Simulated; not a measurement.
The zinc ion Zn2+, configuration [Ar] 3d10. All-electron calculation, Dirac Kohn-Sham, PBE, spin-unpolarised, spherical densities, finite nucleus; Fermi nuclear charge, rms radius 3.9283 fm. Program: a radial shooting solver on a logarithmic mesh with Libxc functionals.

Unscreened Slater integrals over Kohn-Sham orbitals (hartree). Large and small components are both included.

\begin{tabular}{lr}
integral & value \\ \hline
F0(3d5/2,3d5/2) & 1.0601 \\
F2(3d5/2,3d5/2) & 0.48154 \\
F4(3d5/2,3d5/2) & 0.29789 \\
F0(3d5/2,3d3/2) & 1.0640 \\
F2(3d5/2,3d3/2) & 0.48337 \\
G2(3d5/2,3d3/2) & 0.48282 \\
G4(3d5/2,3d3/2) & 0.29872 \\
F0(3d5/2,3p3/2) & 1.1486 \\
F2(3d5/2,3p3/2) & 0.53556 \\
G1(3d5/2,3p3/2) & 0.66124 \\
G3(3d5/2,3p3/2) & 0.39966 \\
F0(3d5/2,3p1/2) & 1.1566 \\
G3(3d5/2,3p1/2) & 0.40213 \\
F0(3d3/2,3d3/2) & 1.0679 \\
F2(3d3/2,3d3/2) & 0.48523 \\
F0(3d3/2,3p3/2) & 1.1531 \\
F2(3d3/2,3p3/2) & 0.53783 \\
G1(3d3/2,3p3/2) & 0.66356 \\
G3(3d3/2,3p3/2) & 0.40117 \\
F0(3d3/2,3p1/2) & 1.1612 \\
G1(3d3/2,3p1/2) & 0.66911 \\
F0(3p3/2,3p3/2) & 1.2610 \\
F2(3p3/2,3p3/2) & 0.62820 \\
F0(3p3/2,3p1/2) & 1.2705 \\
G2(3p3/2,3p1/2) & 0.63214 \\
F0(3p1/2,3p1/2) & 1.2803 \\
\end{tabular}

Cost: the calculation behind this needed 0.11 s on one thread (processor not recorded).
